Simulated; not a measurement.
Consider the ligand exchange at the In–N bond: `C[N](C)[In]([OH])[Cl]` + H₂S → `[OH][In]([SH])[Cl]` + dimethylamine.

Computed with an electronic-structure code on PBE0-D4/def2-TZVP structures; ΔE is electronic, products minus reactants. CCSD(T)/CBS adds triple-zeta CCSD(T) − MP2 to the extrapolated MP2 energy (def2 sets, frozen cores). This one scheme is used for every species. DFT in def2-TZVPP. B3LYP here is the variant with VWN-RPA as its local correlation; programs differ in this. def2 core potentials past Kr. For In outer-core shells are correlated without core-valence functions, which leaves a few kJ/mol of doubt a bond. One conformer a species, not always the lowest.

```tsv
level	ΔE (kJ/mol)
B2PLYP	-85.7
B3LYP	-92.1
HF/def2-TZVPP	-101.1
CCSD/CBS(def2)	-80.1
```

Q: What does CCSD(T)/CBS give? (Best estimate.)

A: Computed: -77.5 kJ/mol. The listed levels differ from it by -8.2, -14.6, -23.6, -2.6 kJ/mol.

Largest T1 diagnostic among the species: 0.015.

From PBE to PBE0 (25 % exact exchange), in def2-TZVPP and without D4, ΔE moves by −3.7 kJ/mol. The D4 term adds +6.7 kJ/mol with B3LYP and +3.9 kJ/mol with PBE0; it sums over pairs of atoms, weighted by their polarisabilities, and B3LYP, whose exchange is more repulsive, gets the larger term. In def2-TZVPP, CCSD(T) changes the Hartree–Fock value by +23.5 kJ/mol (the triples alone add +2.6 kJ/mol) and MP2 changes it by +24.2 kJ/mol.

CCSD(T)/CBS has its own doubt, a few kJ/mol and more with outer-core shells, so smaller differences from it don't rank the levels.

Wall-clock times of runs on species here (3 to 13 atoms): PBE0-D4/def2-TZVPP single point (4 runs), 0.25 to 4 s each on 2 threads, plus one NVIDIA H100 GPU for one of the runs; PBE0-D4/def2-TZVP vibrational analysis (2 runs), 2.9 to 67 s each on 2 threads. The processor was AMD EPYC 7R13 (where recorded). Some hosts and some GPUs were shared, so the times are rough. The program was a development build.
